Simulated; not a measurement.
Question: The mean radii <r> (bohr) of the occupied orbitals of an atom or ion are listed with their occupations. Calculated with a radial shooting solver on a logarithmic mesh with Libxc functionals: scalar-relativistic Kohn-Sham, PW91, spin-polarised, spherical densities, finite nucleus; Fermi nuclear charge, rms radius of each element as measured or else 0.836 A^(1/3) + 0.57 fm.

| orbital | occ. | <r> |
|---|---|---|
| 1s down | 1 | 0.01200 |
| 1s up | 1 | 0.01200 |
| 2s up | 1 | 0.05032 |
| 2s down | 1 | 0.05032 |
| 2p up | 3 | 0.04811 |
| 2p down | 3 | 0.04811 |
| 3s up | 1 | 0.1301 |
| 3s down | 1 | 0.1301 |
| 3p up | 3 | 0.1364 |
| 3p down | 3 | 0.1364 |
| 3d up | 5 | 0.1246 |
| 3d down | 5 | 0.1246 |
| 4s up | 1 | 0.2794 |
| 4s down | 1 | 0.2794 |
| 4p up | 3 | 0.3047 |
| 4p down | 3 | 0.3047 |
| 4d up | 5 | 0.3149 |
| 4d down | 5 | 0.3149 |
| 4f up | 7 | 0.3047 |
| 4f down | 7 | 0.3046 |
| 5s up | 1 | 0.5670 |
| 5s down | 1 | 0.5666 |
| 5p up | 3 | 0.6434 |
| 5p down | 3 | 0.6430 |
| 5d up | 5 | 0.7435 |
| 5d down | 5 | 0.7431 |
| 6s up | 1 | 1.251 |
| 6s down | 1 | 1.254 |
| 6p up | 3 | 1.592 |
| 6p down | 3 | 1.601 |
| 5f up | 7 | 1.103 |
| 5f down | 5 | 1.115 |

Name the element and its charge. Open shells, if any, are filled with parallel spins first.

Answer: Z = 100, fermium, charge +2: Fm2+ in [Rn] 5f12. The 1s radius gives Z: for a bare nucleus <r> = (2 gamma + 1)/(2Z) with gamma = sqrt(1 - (Z/c)^2), 0.01184 bohr for Z = 100, and screening makes it slightly larger (0.01200 here). The occupations add up to 98, and the charge is Z minus that.

The calculation behind this took 0.5 s on one thread (processor not recorded).
